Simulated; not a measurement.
Values are calculated unless marked as measured or tabulated.
Species: Am89+. Configuration: [He] 2s2 2p2. Code: a radial shooting solver on a logarithmic mesh with Libxc functionals. Model: scalar-relativistic Kohn-Sham, SCAN, spin-polarised, spherical densities, finite nucleus; open shells are filled with parallel spins first (spin-orbit coupling, left out, can overturn this in heavy ions); meta-GGA in the generalised Kohn-Sham scheme; Fermi nuclear charge, rms radius 5.9048 fm.

Unscreened Slater integrals over Kohn-Sham orbitals (eV). They are taken over the spin-up orbitals.

F0(2p,2p): 502.02
F2(2p,2p): 236.39
F0(2p,2s): 478.27
G1(2p,2s): 277.95
F0(2p,1s): 686.80
G1(2p,1s): 131.87
F0(2s,2s): 464.79
F0(2s,1s): 666.75
G0(2s,1s): 74.234
F0(1s,1s): 2018.5

Derived for the open shells (J is the average intra-shell exchange parameter used in DFT+U). 2p: J = F2/5 = 47.28 eV.

The run behind this took 0.08 s (wall time) on one thread (processor not recorded).
